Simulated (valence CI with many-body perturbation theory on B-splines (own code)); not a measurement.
Level structure of Rf89+

Calculated by valence CI with perturbative core correlation (CI+MBPT): five valence electrons over a frozen Dirac-Fock core [Ne], radial functions for each j: 11 s, 11 p, 10 d, 8 f, 5 g, 2 h, with the one-electron correlation potential Σ1, the two-electron term Σ2, the three-electron term Σ3, Breit, model QED; selected CI, second order for the rest, scaled by the run's own slope (own B-spline code, finite nucleus).

The last digits are not significant, and no measured levels were compared; by estimate large intervals hold to a few tenths of a per cent, small ones and those within an open d or f shell to about a per cent. Among the levels kept, up to 3600 cm⁻¹ of a level comes from second order outside the variational space, and about a tenth of that is noise between levels of different J, which matters for small intervals.

Levels 46 to 90 of 176, with energies above the lowest level, (3s^2 3p1/2^2 3p3/2) J=3/2. "Leading %" is the weight of the configuration and term that name the level; weights of strongly mixed levels are sums over their largest components and can fall short. In the jj column 3d3/2^4 stands for four electrons in 3d with j = 3/2. Lifetimes count E1, E2, E3, M1 and M2 decay at the calculated energies, and are blank where another channel may lead or the interval is too uncertain; long ones can be off by a factor of two.

| No. | Configuration | Term | J | E (eV) | Leading % | Leading jj | Lifetime |
| --- | --- | --- | --- | --- | --- | --- | --- |
| 46 | 3s3p³3d | ²P° | 3/2 | 3080.9 | 25 | 3s 3p1/2^2 3p3/2 3d5/2 (76 %) | 80.2 fs |
| 47 | 3s²3p3d² | ²F° | 5/2 | 3083.4 | 12 | 3s^2 3p1/2 3d3/2 3d5/2 (56 %) | 130 fs |
| 48 | 3s²3p3d² | ⁴D° | 3/2 | 3086.2 | 43 | 3s^2 3p1/2 3d3/2 3d5/2 (96 %) | 260 fs |
| 49 | 3s²3p3d² | ²H° | 9/2 | 3090.1 | 56 | 3s^2 3p1/2 3d3/2 3d5/2 (99 %) | 498 fs |
| 50 | 3s²3p3d² | ⁴P° | 1/2 | 3092.7 | 40 | 3s^2 3p1/2 3d3/2 3d5/2 (83 %) | 407 fs |
| 51 | 3s²3p3d² | ⁴D° | 5/2 | 3158.3 | 13 | 3s^2 3p1/2 3d3/2 3d5/2 (67 %) | 7.17 fs |
| 52 | 3s²3p3d² | ²F° | 7/2 | 3159.7 | 40 | 3s^2 3p1/2 3d3/2 3d5/2 (80 %) | 8.30 fs |
| 53 | 3s²3p3d² | ²P° | 3/2 | 3171.7 | 22 | 3s^2 3p1/2 3d3/2 3d5/2 (74 %) | 7.20 fs |
| 54 | 3s3p²3d² | ⁴F | 7/2 | 3386.7 | 30 | 3s 3p1/2^2 3d3/2 3d5/2 (100 %) | 521 fs |
| 55 | 3s3p²3d² | ⁴F | 5/2 | 3391.7 | 24 | 3s 3p1/2^2 3d3/2 3d5/2 (100 %) | 500 fs |
| 56 | 3s3p²3d² | ⁴P | 3/2 | 3403.5 | 30 | 3s 3p1/2^2 3d3/2 3d5/2 (100 %) | 475 fs |
| 57 | 3s3p²3d² | ²G | 9/2 | 3412.6 | 31 | 3s 3p1/2^2 3d3/2 3d5/2 (100 %) | 476 fs |
| 58 | 3s3p²3d² | ²F | 5/2 | 3418.2 | 25 | 3s 3p1/2^2 3d3/2 3d5/2 (100 %) | 473 fs |
| 59 | 3s3p²3d² | ²G | 7/2 | 3426.6 | 35 | 3s 3p1/2^2 3d3/2 3d5/2 (100 %) | 470 fs |
| 60 | 3s3p²3d² | ²P | 3/2 | 3431.8 | 23 | 3s 3p1/2^2 3d3/2 3d5/2 (99 %) | 460 fs |
| 61 | 3s3p²3d² | ²P | 1/2 | 3441.1 | 34 | 3s 3p1/2^2 3d3/2 3d5/2 (99 %) | 438 fs |
| 62 | 3s²3p3d² | ⁴D° | 7/2 | 3487.1 | 41 | 3s^2 3p1/2 3d5/2^2 (99 %) | 231 fs |
| 63 | 3s²3p3d² | ²G° | 9/2 | 3493.4 | 37 | 3s^2 3p1/2 3d5/2^2 (100 %) | 270 fs |
| 64 | 3s²3p3d² | ²P° | 3/2 | 3504.7 | 30 | 3s^2 3p1/2 3d5/2^2 (99 %) | 217 fs |
| 65 | 3s²3p3d² | ²F° | 5/2 | 3508.2 | 39 | 3s^2 3p1/2 3d5/2^2 (99 %) | 236 fs |
| 66 | 3s²3p3d² | ²P° | 1/2 | 3547.2 | 70 | 3s^2 3p1/2 3d5/2^2 (99 %) | 206 fs |
| 67 | 3s3p²3d² | ⁴F | 9/2 | 3796.7 | 35 | 3s 3p1/2^2 3d5/2^2 (100 %) | 273 fs |
| 68 | 3s3p²3d² | ⁴P | 5/2 | 3820.2 | 23 | 3s 3p1/2^2 3d5/2^2 (100 %) | 245 fs |
| 69 | 3s3p²3d² | ²F | 7/2 | 3830.7 | 27 | 3s 3p1/2^2 3d5/2^2 (99 %) | 263 fs |
| 70 | 3s3p²3d² | ²D | 3/2 | 3839.9 | 27 | 3s 3p1/2^2 3d5/2^2 (99 %) | 237 fs |
| 71 | 3s3p²3d² | ⁴P | 1/2 | 3868.2 | 42 | 3s 3p1/2^2 3d5/2^2 (99 %) | 213 fs |
| 72 | 3s²3p³ | ²P° | 3/2 | 3943.1 | 50 | 3s^2 3p3/2^3 (99 %) | 3.51 ps |
| 73 | 3s3p⁴ | ⁴P | 3/2 | 4214.4 | 64 | 3s 3p1/2 3p3/2^3 (80 %) | 44.4 fs |
| 74 | 3s3p⁴ | ²D | 5/2 | 4247.2 | 57 | 3s 3p1/2 3p3/2^3 (84 %) | 40.4 fs |
| 75 | 3s3p⁴ | ²P | 1/2 | 4270.9 | 36 | 3s 3p1/2 3p3/2^3 (55 %) | 31.1 fs |
| 76 | 3s3p⁴ | ²P | 3/2 | 4276.6 | 30 | 3s 3p1/2 3p3/2^3 (68 %) | 16.3 fs |
| 77 | 3s²3p²3d | ²F | 7/2 | 4314.1 | 40 | 3s^2 3p3/2^2 3d3/2 (99 %) | 21.1 fs |
| 78 | 3s²3p²3d | ⁴D | 5/2 | 4323.5 | 23 | 3s^2 3p3/2^2 3d3/2 (84 %) | 11.9 fs |
| 79 | 3s²3p²3d | ⁴D | 3/2 | 4337.2 | 24 | 3s^2 3p3/2^2 3d3/2 (77 %) | 10.6 fs |
| 80 | 3s²3p²3d | ⁴P | 1/2 | 4344.7 | 31 | 3s^2 3p3/2^2 3d3/2 (56 %) | 6.21 fs |
| 81 | 3s²3p²3d | ²D | 3/2 | 4358.0 | 47 | 3s^2 3p3/2^2 3d3/2 (71 %) | 8.19 fs |
| 82 | 3s3p³3d | ⁶D° | 3/2 | 4528.7 | 30 | 3s 3p1/2 3p3/2^2 3d3/2 (88 %) | 87.2 fs |
| 83 | 3s3p³3d | ⁶D° | 1/2 | 4540.8 | 47 | 3s 3p1/2 3p3/2^2 3d3/2 (98 %) | 56.1 fs |
| 84 | 3s3p³3d | ⁴F° | 5/2 | 4545.7 | 36 | 3s 3p1/2 3p3/2^2 3d3/2 (97 %) | 67.3 fs |
| 85 | 3s3p³3d | ⁴G° | 7/2 | 4563.5 | 38 | 3s 3p1/2 3p3/2^2 3d3/2 (99 %) | 42.4 fs |
| 86 | 3s3p³3d | ²G° | 9/2 | 4584.0 | 49 | 3s 3p1/2 3p3/2^2 3d3/2 (99 %) | 51.7 fs |
| 87 | 3p⁵ | ²P° | 3/2 | 4588.7 | 25 | 3s 3p1/2 3p3/2^2 3d3/2 (67 %) | 28.4 fs |
| 88 | 3s3p³3d | ⁴F° | 3/2 | 4599.7 | 26 | 3s 3p1/2 3p3/2^2 3d3/2 (76 %) | 19.2 fs |
| 89 | 3s3p³3d | ²F° | 7/2 | 4609.7 | 29 | 3s 3p1/2 3p3/2^2 3d3/2 (82 %) | 20.6 fs |
| 90 | 3s3p³3d | ⁴D° | 1/2 | 4613.7 | 44 | 3s 3p1/2 3p3/2^2 3d3/2 (76 %) | 22.1 fs |

Run time: a run of the calculation behind this needed 2.4 min on one thread of Arm Neoverse V2. The host was shared, so the time is rough.
